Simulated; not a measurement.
Values are calculated unless marked as measured or tabulated.
Q: Isoelectronic series with 12 electrons, all held in the configuration [Ne] 3s2, which need not be the ground one along the series. Code: a radial shooting solver on a logarithmic mesh with Libxc functionals. Model: scalar-relativistic Kohn-Sham, LDA (Slater exchange, Perdew-Wang correlation), spin-polarised, spherical densities, finite nucleus; Fermi nuclear charge, rms radius of each element as measured or else 0.836 A^(1/3) + 0.57 fm. Total energies (hartree) and orbital eigenvalues (eV) (* marks an orbital that is empty in some or all of the ions):

ion     E (hartree)        4s*        3p*         3s         2p         2s
Np81+   -19454.8413  -6575.444  -11195.52  -12289.94  -26279.93  -30070.24
Am83+   -20452.0967  -6935.258  -11769.48  -12975.98  -27601.82  -31787.08
Bk85+   -21487.7460  -7308.917  -12360.14  -13690.95  -28961.50  -33585.12
Es87+   -22561.3052  -7696.532  -12967.80  -14435.11  -30359.66  -35464.97
Md89+   -23675.2803  -8098.872  -13592.69  -15210.38  -31796.81  -37433.19
Db93+   -26033.1491  -8950.628  -14895.24  -16861.57  -34790.38  -41659.63
Bh95+   -27282.0591  -9401.707  -15573.47  -17741.70  -36348.00  -43932.36
Mt97+   -28580.3671  -9870.587  -16270.06  -18660.77  -37947.07  -46320.25
Rg99+   -29931.9272  -10358.47  -16985.32  -19621.86  -39588.19  -48834.19
Mc103+  -32808.4303  -11395.76  -18473.13  -21681.85  -42999.32  -54281.82
Ts105+  -34341.1933  -11947.72  -19246.36  -22787.47  -44770.76  -57239.56

Estimate the row of Lr91+.

A: E (hartree) -24831.5842; 4s* -8516.598; 3p* -14235.08; 3s -16018.42; 2p -33273.53; 2s -39495.42.

Timing: 12 timed runs behind this took 0.1 to 0.13 s of wall time each (median 0.11 s), on one thread (processor not recorded).
